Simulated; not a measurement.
A rate constant, worked out

An elementary step of CH6BNS, singlet (CH₆BNS ([CH3][B]([NH2])[SH]) → CH₄BN ([CH3][B][NH]) + H₂S; B–S, N–H broken or loosened, S–H formed or tightened). The start structure is the reactant molecule, and the electronic barrier above it is 2.835 eV by CCSD(T) at an estimated basis limit (MP2 extrapolated from triple and quadruple zeta, plus CCSD(T) − MP2 in triple zeta). Computed with an electronic-structure code (basis: def2-TZVPP and def2-QZVPP); correlated methods freeze the cores. Extrapolation: Hartree–Fock as exp(−7.88 √X), correlation as X^−2.97. Harmonic wavenumbers at PBE0-D4/def2-TZVP, in cm⁻¹:

Start: 102, 271, 272, 324, 422, 496, 583, 593, 808, 859, 878, 895, 1174, 1320, 1380, 1457, 1471, 1639, 2731, 3042, 3112, 3119, 3625, 3723.

Saddle: 749i, 155, 166, 249, 284, 372, 484, 551, 689, 824, 833, 906, 953, 1127, 1319, 1450, 1451, 1621, 1823, 2712, 3046, 3121, 3125, 3595.

(1) Work out the transition-state-theory rate constant at 400 K from these numbers alone (harmonic vibrations; rotation, path degeneracy and anharmonicity left out), and the Wigner tunnelling factor. Use 1 cm⁻¹ = 1.2398 × 10⁻⁴ eV and k_B = 8.617 × 10⁻⁵ eV/K.

No T1 diagnostic of these runs exceeds 0.014.

Answers

(1) Zero-point energies, half the sums: start 34296/2 cm⁻¹ = 2.1261 eV; saddle, real modes only, 30856/2 cm⁻¹ = 1.9128 eV.
Barrier with zero-point energy: 2.835 + 1.9128 − 2.1261 = 2.6217 eV.
k_BT = 0.03447 eV, so the barrier is 76.06 k_BT.
Vibrational partition functions from the zero-point level, ln q = −Σ ln(1 − exp(−hν/k_BT)): start 3.419, saddle 3.572.
k = (k_BT/h) exp(ln q‡ − ln q) exp(−E0/k_BT), with log₁₀(k_BT/h in s⁻¹) = 12.92: log₁₀ k = 12.92 + (0.153 − 76.06)/2.3026 = -20.05, so k ≈ 9 × 10^(-21) s⁻¹.
Wigner factor: 1 + (hν‡/k_BT)²/24 = 1 + (2.69)²/24 = 1.30. A change of 1 kcal/mol (0.043 eV) in the barrier would change k by a factor of 3.5 at this temperature.

Labels in which every atom is bracketed show which atoms are joined, not bond orders.

For scale, one of the runs: CCSD(T)/def2-TZVPP, 219 basis functions, launched by `dft run in.yaml --threads 4 --pin off --events-out ev --progress --plain --max-ram 9574MiB`. Hardware: 4 CPU threads of an Intel Xeon Platinum 8488C, shared host. Wall time 36 s; peak host memory 3.4 GiB.
